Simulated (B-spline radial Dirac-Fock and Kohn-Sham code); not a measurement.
These are calculated numbers from an atomic code on a B-spline grid; the model is Dirac-Fock energy differences between relaxed states, corrected for Breit and QED terms. Free atoms and ions in their tabulated ground configurations, energies from the vacuum level.

**Question.** Order these levels by binding energy, lowest first.
A. Pu³⁺ 2s
B. Lr⁵⁺ 2p1/2
C. Lr 2s
D. Cd⁺ 1s
E. Pa⁷⁺ 2p1/2
F. Cf⁺ 2s

**Answer.** E (20410.7 eV), A (23146.4 eV), F (26030.9 eV), D (26727.4 eV), B (29177.0 eV), C (30099.5 eV).

**Question.** Order these levels by binding energy, lowest first.
A. Lr²⁺ 5p3/2
B. Db⁺ 5d3/2
C. Cd⁶⁺ 3d5/2
D. Tb⁷⁺ 4d5/2
E. Ds 5p3/2
F. Si⁷⁺ 2p

**Answer.** B (220.3 eV), D (268.6 eV), F (298.0 eV), A (335.4 eV), E (437.9 eV), C (514.9 eV).
